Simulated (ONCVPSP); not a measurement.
## polonium (Po): ONCV pseudisation with PBE, fully relativistic reference atom.

Input for ONCVPSP 4.0.1:

```
# ATOM AND REFERENCE CONFIGURATION
# atsym  z   nc   nv     iexc    psfile
  Po 84.00   10    5        4      upf
#
#   n    l    f
    1    0    2.00
    2    0    2.00
    2    1    6.00
    3    0    2.00
    3    1    6.00
    3    2   10.00
    4    0    2.00
    4    1    6.00
    4    2   10.00
    4    3   14.00
    5    0    2.00
    5    1    6.00
    5    2   10.00
    6    0    1.75
    6    1    4.25
#
# PSEUDOPOTENTIAL AND OPTIMIZATION
# lmax
    2
#
#   l,   rc,      ep,       ncon, nbas, qcut
    0    1.40    0.00    3    7    6.70
    1    1.30    0.00    4    8   11.00
    2    1.40    0.00    3    8   12.50
#
# LOCAL POTENTIAL
# lloc, lpopt,  rc(5),   dvloc0
    4    5    1.20    0.00
#
# VANDERBILT-KLEINMAN-BYLANDER PROJECTORs
# l, nproj, debl
    0    2    2.30
    1    2    1.40
    2    2    1.90
#
# MODEL CORE CHARGE
# icmod, fcfact, rcfact
    0    0.00    0.00
#
# LOG DERIVATIVE ANALYSIS
# epsh1, epsh2, depsh
   -8.00    5.00    0.04
#
# OUTPUT GRID
# rlmax, drl
    6.00    0.01
#
# TEST CONFIGURATIONS
# ncnf
    4
# nvcnf
#   n    l    f
    5
    5    0    2.00
    5    1    6.00
    5    2   10.00
    6    0    2.00
    6    1    4.00
#
    5
    5    0    2.00
    5    1    6.00
    5    2   10.00
    6    0    2.00
    6    1    3.00
#
    5
    5    0    2.00
    5    1    6.00
    5    2   10.00
    6    0    2.00
    6    1    2.00
#
    5
    5    0    1.00
    5    1    6.00
    5    2   10.00
    6    0    2.00
    6    1    4.00
#
```

Command:

```bash
oncvpspr.x < Po.dat > Po.out
```

The program printed (shortened: citation, most of the input echo, consistency checks and plot data are left out):

```
ONCVPSP  (Optimized Norm-Conservinng Vanderbilt PSeudopotential)
relativistic version 4.0.1

#   n    l    f        energy (Ha)
    1    0    2.00    -3.4219042D+03
    2    0    2.00    -6.1700745D+02
    2    1    6.00    -5.0267979D+02    -5.9297420D+02
    3    0    2.00    -1.4973065D+02
    3    1    6.00    -1.1859596D+02    -1.3888350D+02
    3    2   10.00    -9.6648644D+01    -1.0093107D+02
    4    0    2.00    -3.4828348D+01
    4    1    6.00    -2.5060928D+01    -3.0093875D+01
    4    2   10.00    -1.6450053D+01    -1.7388820D+01
    4    3   14.00    -6.2534504D+00    -6.4730964D+00
    5    0    2.00    -6.3077052D+00
    5    1    6.00    -3.6456878D+00    -4.6428479D+00
    5    2   10.00    -1.1773853D+00    -1.3039593D+00
    6    0    1.75    -6.2653585D-01
    6    1    4.25    -1.8881644D-01    -2.7911591D-01

Reference configufation results
  iterations    22
  all-electron total energy (Ha)   -2.22476480D+04

Begin loop to  construct optimized pseudo wave functions
and semi-local pseudopoentials for all angular momenta

Calculating optimized projector #   1

 for l=   0

    Fraction of norm inside rc  0.976636
    Optimizing pswf for qcut=   6.71 a_B^-1,  ecut=  22.54 Ha
    Residual kinetic energy error=  1.80D-04 Ha

    Energy error per electron        Cutoff
         Ha          eV             Ha
         0.01000     0.27211        8.89
         0.00100     0.02721       17.38
         0.00010     0.00272       43.15
         0.00001     0.00027      108.38

Calculating optimized projector #   2

 for l=   0

    Fraction of norm inside rc  0.143323
    Optimizing pswf for qcut=   6.71 a_B^-1,  ecut=  22.54 Ha
    Residual kinetic energy error=  7.98D-04 Ha

    Energy error per electron        Cutoff
         Ha          eV             Ha
         0.01000     0.27211        9.61
         0.00100     0.02721       21.94
         0.00010     0.00272       81.10
         0.00001     0.00027      125.04

Calculating optimized projector #   1

 for l=   1

    Fraction of norm inside rc  0.873724
    Optimizing pswf for qcut=  11.00 a_B^-1,  ecut=  60.46 Ha
    Residual kinetic energy error=  1.37D-06 Ha

    Energy error per electron        Cutoff
         Ha          eV             Ha
         0.01000     0.27211       33.84
         0.00100     0.02721       43.40
         0.00010     0.00272       50.60
         0.00001     0.00027       55.70

Calculating optimized projector #   2

 for l=   1

    Fraction of norm inside rc  0.039121
    Optimizing pswf for qcut=  11.00 a_B^-1,  ecut=  60.46 Ha
    Residual kinetic energy error=  8.25D-07 Ha

    Energy error per electron        Cutoff
         Ha          eV             Ha
         0.01000     0.27211       21.66
         0.00100     0.02721       38.10
         0.00010     0.00272       47.40
         0.00001     0.00027       54.22

Calculating optimized projector #   1

 for l=   1

    Fraction of norm inside rc  0.929869
    Optimizing pswf for qcut=  11.00 a_B^-1,  ecut=  60.46 Ha
    Residual kinetic energy error=  1.24D-06 Ha

    Energy error per electron        Cutoff
         Ha          eV             Ha
         0.01000     0.27211       29.25
         0.00100     0.02721       41.66
         0.00010     0.00272       49.63
         0.00001     0.00027       55.14

Calculating optimized projector #   2

 for l=   1

    Fraction of norm inside rc  0.055196
    Optimizing pswf for qcut=  11.00 a_B^-1,  ecut=  60.46 Ha
    Residual kinetic energy error=  1.95D-06 Ha

    Energy error per electron        Cutoff
         Ha          eV             Ha
         0.01000     0.27211       15.99
         0.00100     0.02721       38.30
         0.00010     0.00272       48.54
         0.00001     0.00027       55.57

   Wellstate for l =  2  n =  6 kap= -3
     eigenvalue =   0.7226
     asymptotic potential =   1.2226
     half-point radius =  3.1257

Calculating optimized projector #   1

 for l=   2

    Fraction of norm inside rc  0.727338
    Optimizing pswf for qcut=  12.50 a_B^-1,  ecut=  78.15 Ha
    Residual kinetic energy error=  1.46D-08 Ha

    Energy error per electron        Cutoff
         Ha          eV             Ha
         0.01000     0.27211       21.60
         0.00100     0.02721       27.68
         0.00010     0.00272       50.19
         0.00001     0.00027       59.56

Calculating optimized projector #   2

 for l=   2

    Fraction of norm inside rc  0.092092
    Optimizing pswf for qcut=  12.50 a_B^-1,  ecut=  78.15 Ha
    Residual kinetic energy error=  3.54D-09 Ha

    Energy error per electron        Cutoff
         Ha          eV             Ha
         0.01000     0.27211       19.34
         0.00100     0.02721       24.84
         0.00010     0.00272       44.59
         0.00001     0.00027       56.45

   Wellstate for l =  2  n =  6 kap=  2
     eigenvalue =   0.5960

Calculating optimized projector #   1

 for l=   2

    Fraction of norm inside rc  0.758696
    Optimizing pswf for qcut=  12.50 a_B^-1,  ecut=  78.15 Ha
    Residual kinetic energy error=  1.46D-08 Ha

    Energy error per electron        Cutoff
         Ha          eV             Ha
         0.01000     0.27211       23.11
         0.00100     0.02721       28.65
         0.00010     0.00272       48.09
         0.00001     0.00027       58.73

Calculating optimized projector #   2

 for l=   2

    Fraction of norm inside rc  0.087655
    Optimizing pswf for qcut=  12.50 a_B^-1,  ecut=  78.15 Ha
    Residual kinetic energy error=  3.65D-09 Ha

    Energy error per electron        Cutoff
         Ha          eV             Ha
         0.01000     0.27211       20.59
         0.00100     0.02721       26.30
         0.00010     0.00272       38.63
         0.00001     0.00027       55.61

Construct Vanderbilt / Kleinmman-Bylander projectors

B matrix Hermiticity error, ll=  0  kap= -1
   1   2    1.7025D-03

  Orthonormal projector coefficients  1.1774E+01  2.5718E+00

B matrix Hermiticity error, ll=  1  kap= -2
   1   2    6.1899D-04

  Orthonormal projector coefficients  1.2911E+01  1.5555E+00

B matrix Hermiticity error, ll=  1  kap=  1
   1   2    9.7393D-04

  Orthonormal projector coefficients  1.1311E+01  1.5857E+00

B matrix Hermiticity error, ll=  2  kap= -3
   1   2    3.6070D-04

  Orthonormal projector coefficients  5.4323E+00  6.4765E-01

B matrix Hermiticity error, ll=  2  kap=  2
   1   2    3.8951D-04

  Orthonormal projector coefficients  4.9931E+00  6.0277E-01

 Orthonormal scalar projector coefficients, l =  1
  1.2263E+01  1.6598E+00  1.9094E-02  8.4278E-04

 Orthonormal spin-orbit projector coefficients, l =  1
  2.1722E+00 -1.1959E+00  7.6559E-02 -6.5882E-03

 Orthonormal scalar projector coefficients, l =  2
  5.2526E+00  6.3287E-01  8.2718E-04  1.4147E-05

 Orthonormal spin-orbit projector coefficients, l =  2
  2.3194E-01 -5.1580E-02  1.3379E-02 -1.0801E-04

Pseudoatom total energy -239.404427

Diagnostic tests using Vanderbilt-Kleinman-Bylander pseudopotentials
  relativistic with J = L +/- 1/2 projectors

   l  kap   rcore       rmatch      e in        delta e    norm test   slope test

   0  -1   1.4038311   1.4464544  -6.3077052   0.0000613   1.0004323   1.0004036
   0  -1   1.4038311   1.4464544  -0.6265358   0.0000507   1.0001239   0.9999783

   1  -2   1.3065892   1.3462601  -3.6456878  -0.0000063   1.0002771   1.0003050
   1   1   1.3065892   1.3462601  -4.6428479   0.0000286   1.0002964   1.0002931
   1  -2   1.3065892   1.3462601  -0.1888164   0.0000128   1.0001172   1.0000905
   1   1   1.3065892   1.3462601  -0.2791159   0.0000424   1.0001568   1.0001228

   2  -3   1.4038311   1.4464544  -1.1773853  -0.0000171   1.0001893   1.0002434
   2   2   1.4038311   1.4464544  -1.3039593   0.0000121   1.0002098   1.0002107
   2  -3   1.4038311   1.4464544   0.7226147   0.0000295   1.0004709   1.0004709
   2   2   1.4038311   1.4464544   0.6956333   0.0000401   1.0004880   1.0004880

Diagnostic tests using Vanderbilt-Kleinman-Bylander pseudopotentials
  relativistic with scalar and spin-orbit non-local projectors

   l  kap   rcore       rmatch      e in        delta e    norm test   slope test

   0  -1   1.4038311   1.4464544  -6.3077052   0.0000613   1.0004323   1.0004036
   0  -1   1.4038311   1.4464544  -0.6265358   0.0000507   1.0001239   0.9999783

   1  -2   1.3065892   1.3462601  -3.6456878  -0.0000443   1.0002716   1.0002902
   1   1   1.3065892   1.3462601  -4.6428479  -0.0000007   1.0002883   1.0002801
   1  -2   1.3065892   1.3462601  -0.1888164   0.0000128   1.0001172   1.0000906
   1   1   1.3065892   1.3462601  -0.2791159   0.0000413   1.0001523   1.0001237

   2  -3   1.4038311   1.4464544  -1.1773853  -0.0001731   1.0001884   1.0001240
   2   2   1.4038311   1.4464544  -1.3039593  -0.0001538   1.0002066   1.0000995
   2  -3   1.4038311   1.4464544   0.7226147  -0.0000790   1.0004373   1.0004373
   2   2   1.4038311   1.4464544   0.6956333  -0.0000461   1.0004523   1.0004523

Ghost test for J = L + 1/2

 Testing for bound ghosts
   n   l    E NL Schr. Eq   E Basis Diag.   E Cutoff

   1   0       -6.307644       -6.307683     97.18
   2   0       -0.626485       -0.606591     97.18

   2   1       -3.645694       -3.645691    178.49
   3   1       -0.188804       -0.033722    178.49

   3   2       -1.177402       -1.177062    175.14

 Testing for highly-localized positive-energy ghosts
       l    <radius>/rc     E Basis Diag.   E Cutoff

       0        0.941628        7.067095     97.18  WARNING - GHOST(+)

Ghost test for J = L - 1/2

 Testing for bound ghosts
   n   l    E NL Schr. Eq   E Basis Diag.   E Cutoff

   1   0       -6.307644       -6.307683     97.18
   2   0       -0.626485       -0.606591     97.18

   2   1       -4.642819       -4.642818    178.49
   3   1       -0.279073       -0.183134    178.49

   3   2       -1.303947       -1.303732    175.14

 Testing for highly-localized positive-energy ghosts
       l    <radius>/rc     E Basis Diag.   E Cutoff

       0        0.941628        7.067095     97.18  WARNING - GHOST(+)

Test configuration 0

   n   l kap    f        eae           eps        diff
   1   0  -1  2.0000-3421.90417425
   2   0  -1  2.0000 -617.00745440
   2   1  -2  4.0000 -502.67978511
   2   1   1  2.0000 -592.97419686
   3   0  -1  2.0000 -149.73064608
   3   1  -2  4.0000 -118.59596239
   3   1   1  2.0000 -138.88350472
   3   2  -3  6.0000  -96.64864373
   3   2   2  4.0000 -100.93107111
   4   0  -1  2.0000  -34.82834785
   4   1  -2  4.0000  -25.06092771
   4   1   1  2.0000  -30.09387485
   4   2  -3  6.0000  -16.45005264
   4   2   2  4.0000  -17.38882037
   4   3  -4  8.0000   -6.25345038
   4   3   3  6.0000   -6.47309645
   5   0  -1  2.0000   -6.30770518   -6.30764391    6.13E-05
   5   1  -2  4.0000   -3.64568778   -3.64569407   -6.29E-06
   5   1   1  2.0000   -4.64284794   -4.64281936    2.86E-05
   5   2  -3  6.0000   -1.17738531   -1.17740239   -1.71E-05
   5   2   2  4.0000   -1.30395932   -1.30394725    1.21E-05
   6   0  -1  1.7500   -0.62653585   -0.62648513    5.07E-05
   6   1  -2  2.8333   -0.18881644   -0.18880361    1.28E-05
   6   1   1  1.4167   -0.27911591   -0.27907349    4.24E-05

    Total energies and differences
      AE_ref= -2.22476480E+04  AE_tst= -2.22476480E+04  dif=  0.00E+00
      PS_ref= -2.39404427E+02  PS_tst= -2.39404427E+02  dif= -8.53E-13
      PSP excitation error=  8.53E-13

Test configuration 1

   n   l kap    f        eae           eps        diff
   1   0  -1  2.0000-3421.88805517
   2   0  -1  2.0000 -616.99177081
   2   1  -2  4.0000 -502.66413685
   2   1   1  2.0000 -592.95853092
   3   0  -1  2.0000 -149.71486516
   3   1  -2  4.0000 -118.58018550
   3   1   1  2.0000 -138.86773212
   3   2  -3  6.0000  -96.63288819
   3   2   2  4.0000 -100.91532031
   4   0  -1  2.0000  -34.81254350
   4   1  -2  4.0000  -25.04514629
   4   1   1  2.0000  -30.07807662
   4   2  -3  6.0000  -16.43429201
   4   2   2  4.0000  -17.37305369
   4   3  -4  8.0000   -6.23769622
   4   3   3  6.0000   -6.45733971
   5   0  -1  2.0000   -6.29211121   -6.29139590    7.15E-04
   5   1  -2  4.0000   -3.63030901   -3.63021825    9.08E-05
   5   1   1  2.0000   -4.62731976   -4.62699360    3.26E-04
   5   2  -3  6.0000   -1.16311664   -1.16318925   -7.26E-05
   5   2   2  4.0000   -1.28949216   -1.28951631   -2.42E-05
   6   0  -1  2.0000   -0.61753079   -0.61743164    9.91E-05
   6   1  -2  2.6667   -0.18324327   -0.18323252    1.08E-05
   6   1   1  1.3333   -0.27215462   -0.27210228    5.23E-05

    Total energies and differences
      AE_ref= -2.22476480E+04  AE_tst= -2.22477495E+04  dif= -1.02E-01
      PS_ref= -2.39404427E+02  PS_tst= -2.39505950E+02  dif= -1.02E-01
      PSP excitation error= -1.24E-05

Test configuration 2

   n   l kap    f        eae           eps        diff
   1   0  -1  2.0000-3422.20714326
   2   0  -1  2.0000 -617.30968543
   2   1  -2  4.0000 -502.98209498
   2   1   1  2.0000 -593.27664321
   3   0  -1  2.0000 -150.03237858
   3   1  -2  4.0000 -118.89769385
   3   1   1  2.0000 -139.18528006
   3   2  -3  6.0000  -96.95037492
   3   2   2  4.0000 -101.23281853
   4   0  -1  2.0000  -35.12980565
   4   1  -2  4.0000  -25.36236293
   4   1   1  2.0000  -30.39533965
   4   2  -3  6.0000  -16.75146441
   4   2   2  4.0000  -17.69024391
   4   3  -4  8.0000   -6.55481387
   4   3   3  6.0000   -6.77446706
   5   0  -1  2.0000   -6.60849240   -6.60792455    5.68E-04
   5   1  -2  4.0000   -3.94649531   -3.94636855    1.27E-04
   5   1   1  2.0000   -4.94364296   -4.94328921    3.54E-04
   5   2  -3  6.0000   -1.47774425   -1.47777476   -3.05E-05
   5   2   2  4.0000   -1.60447289   -1.60445609    1.68E-05
   6   0  -1  2.0000   -0.91426336   -0.91415981    1.04E-04
   6   1  -2  2.0000   -0.44884877   -0.44882088    2.79E-05
   6   1   1  1.0000   -0.55207723   -0.55200204    7.52E-05

    Total energies and differences
      AE_ref= -2.22476480E+04  AE_tst= -2.22474046E+04  dif=  2.43E-01
      PS_ref= -2.39404427E+02  PS_tst= -2.39161028E+02  dif=  2.43E-01
      PSP excitation error=  2.06E-05

Test configuration 3

   n   l kap    f        eae           eps        diff
   1   0  -1  2.0000-3422.57377771
   2   0  -1  2.0000 -617.67420522
   2   1  -2  4.0000 -503.34669345
   2   1   1  2.0000 -593.64152148
   3   0  -1  2.0000 -150.39611261
   3   1  -2  4.0000 -119.26141582
   3   1   1  2.0000 -139.54908121
   3   2  -3  6.0000  -97.31406993
   3   2   2  4.0000 -101.59653704
   4   0  -1  2.0000  -35.49300344
   4   1  -2  4.0000  -25.72546121
   4   1   1  2.0000  -30.75853860
   4   2  -3  6.0000  -17.11447540
   4   2   2  4.0000  -18.05329276
   4   3  -4  8.0000   -6.91771359
   4   3   3  6.0000   -7.13738759
   5   0  -1  2.0000   -6.96979161   -6.96963089    1.61E-04
   5   1  -2  4.0000   -4.30723980   -4.30708018    1.60E-04
   5   1   1  2.0000   -5.30476670   -5.30442820    3.39E-04
   5   2  -3  6.0000   -1.83546750   -1.83542576    4.17E-05
   5   2   2  4.0000   -1.96282766   -1.96274435    8.33E-05
   6   0  -1  2.0000   -1.24513091   -1.24504335    8.76E-05
   6   1  -2  1.3333   -0.74572743   -0.74567569    5.17E-05
   6   1   1  0.6667   -0.86407481   -0.86397210    1.03E-04

    Total energies and differences
      AE_ref= -2.22476480E+04  AE_tst= -2.22467726E+04  dif=  8.75E-01
      PS_ref= -2.39404427E+02  PS_tst= -2.38529096E+02  dif=  8.75E-01
      PSP excitation error=  7.66E-05

Test configuration 4

   n   l kap    f        eae           eps        diff
   1   0  -1  2.0000-3422.67571454
   2   0  -1  2.0000 -617.74152886
   2   1  -2  4.0000 -503.41373850
   2   1   1  2.0000 -593.71217343
   3   0  -1  2.0000 -150.45202386
   3   1  -2  4.0000 -119.31687753
   3   1   1  2.0000 -139.60579743
   3   2  -3  6.0000  -97.36961765
   3   2   2  4.0000 -101.65242954
   4   0  -1  2.0000  -35.54022740
   4   1  -2  4.0000  -25.77009539
   4   1   1  2.0000  -30.80555689
   4   2  -3  6.0000  -17.15661286
   4   2   2  4.0000  -18.09646442
   4   3  -4  8.0000   -6.95511911
   4   3   3  6.0000   -7.17550511
   5   0  -1  1.0000   -6.92788489   -6.97821400   -5.03E-02
   5   1  -2  4.0000   -4.22640843   -4.23740456   -1.10E-02
   5   1   1  2.0000   -5.24881085   -5.27045181   -2.16E-02
   5   2  -3  6.0000   -1.69891597   -1.69899226   -7.63E-05
   5   2   2  4.0000   -1.83466568   -1.83617414   -1.51E-03
   6   0  -1  2.0000   -1.00213643   -1.00493563   -2.80E-03
   6   1  -2  2.6667   -0.49576288   -0.49597947   -2.17E-04
   6   1   1  1.3333   -0.61401309   -0.61466105   -6.48E-04

    Total energies and differences
      AE_ref= -2.22476480E+04  AE_tst= -2.22411454E+04  dif=  6.50E+00
      PS_ref= -2.39404427E+02  PS_tst= -2.32876896E+02  dif=  6.53E+00
      PSP excitation error= -2.50E-02
```

The run took about 7.2 s on one core of a shared server CPU.
